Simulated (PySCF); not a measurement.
This PySCF input asks for the NMR shieldings of `InChI=1S/C6H12N2.Al.H/c7-4-5-8-6-2-1-3-6;;/h6-7H,1-5H2;;/q-2;+2;`; the geometry comes from GFN2-xTB.

```python
import basis_set_exchange as bse
import numpy as np
from pyscf import gto, dft
from pyscf.prop import nmr

atoms = """
C    -2.849912    0.367769    0.211975
C    -1.877983   -0.817809    0.287847
C    -0.900713   -0.055048   -0.645522
N     0.447240    0.114095   -0.197387
C     1.307075   -1.052349   -0.378714
C     2.782866   -0.666152   -0.162959
N     2.881669    0.406026    0.835079
Al    1.333147    1.280424    0.839618
C    -1.767657    1.203104   -0.486248
H    -3.201713    0.752344    1.166472
H    -3.709820    0.171879   -0.426054
H    -1.449817   -0.953948    1.280206
H    -2.252879   -1.770642   -0.080184
H    -0.916132   -0.461704   -1.666901
H     1.033431   -1.846812    0.329183
H     1.186485   -1.461255   -1.391502
H     3.338514   -1.553889    0.161321
H     3.206102   -0.341786   -1.122897
H     3.825595    0.502866    1.181143
H     0.907963    2.579977    1.486682
H    -1.273510    1.913199    0.181589
H    -2.060365    1.709095   -1.403594
"""
names = dict.fromkeys(["C", "N", "Al", "H"], "pcSseg-1")
basis = {el: gto.basis.parse(bse.get_basis(n, elements=[el], fmt="nwchem")) for el, n in names.items()}
mol = gto.M(atom=atoms, basis=basis, charge=0, verbose=0)
mf = dft.RKS(mol, xc="PBE0")
mf.grids.level = 2
mf.grids.alignment = dft.numint.BLKSIZE   # the property module wants whole blocks of grid points
mf.conv_tol = 1e-9
mf.kernel()

calc = nmr.RKS(mf)   # GIAO
C = mf.mo_coeff
Co = C[:, mf.mo_occ > 0]
resp = mf.gen_response(singlet=True, hermi=2)
def vind(x):   # induced exchange potential for any number of trial vectors
    d = np.einsum("pi,xij,qj->xpq", C, 2 * x.reshape(-1, C.shape[1], Co.shape[1]), Co, optimize=True)
    return np.einsum("xpq,pi,qj->xij", resp(d - d.transpose(0, 2, 1)), C, Co, optimize=True).ravel()
mo1, _ = nmr.rhf.solve_mo1(calc, with_cphf=vind)
sigma = calc.kernel(mo1)
for i, s in enumerate(sigma):   # ppm
    w = np.linalg.eigvalsh((s + s.T) / 2)
    print("%2d %-2s iso %8.1f  s11 %8.1f  s22 %8.1f  s33 %8.1f" % (i, mol.atom_pure_symbol(i), w.mean(), *w))
```

Problem. Give the expected output.

Solution. 
```
 0 C  iso    172.8  s11    162.6  s22    171.3  s33    184.5
 1 C  iso    150.8  s11    123.4  s22    150.7  s33    178.2
 2 C  iso    129.6  s11    111.2  s22    122.9  s33    154.7
 3 N  iso    165.6  s11    120.4  s22    167.1  s33    209.4
 4 C  iso    132.2  s11    107.3  s22    131.6  s33    157.8
 5 C  iso    137.5  s11    119.7  s22    132.2  s33    160.6
 6 N  iso    222.3  s11    194.1  s22    218.2  s33    254.6
 7 Al iso    392.9  s11    353.7  s22    364.6  s33    460.4
 8 C  iso    152.1  s11    132.0  s22    147.2  s33    177.0
 9 H  iso     29.8  s11     25.9  s22     27.1  s33     36.6
10 H  iso     29.9  s11     26.7  s22     27.0  s33     36.0
11 H  iso     30.1  s11     26.9  s22     29.9  s33     33.6
12 H  iso     29.3  s11     25.6  s22     27.6  s33     34.7
13 H  iso     28.3  s11     24.1  s22     28.8  s33     32.0
14 H  iso     28.1  s11     22.7  s22     27.6  s33     34.0
15 H  iso     29.1  s11     25.2  s22     28.1  s33     34.2
16 H  iso     28.3  s11     23.8  s22     26.9  s33     34.3
17 H  iso     27.9  s11     22.3  s22     26.7  s33     34.6
18 H  iso     30.5  s11     22.9  s22     27.3  s33     41.2
19 H  iso     27.3  s11     23.2  s22     25.3  s33     33.4
20 H  iso     29.8  s11     26.1  s22     30.4  s33     32.8
21 H  iso     29.1  s11     25.8  s22     26.9  s33     34.6
```

These numbers come from an equivalent density-fitted implementation of the same equations, which agrees with the script to about 0.01 ppm for H and up to a few tenths of a ppm for heavy atoms, so last digits may differ.

Size and cost of the density-fitted run: 225 basis functions, 93 s wall time on 1 thread of an Arm Neoverse N1, shared host; peak memory 1.1 GiB.
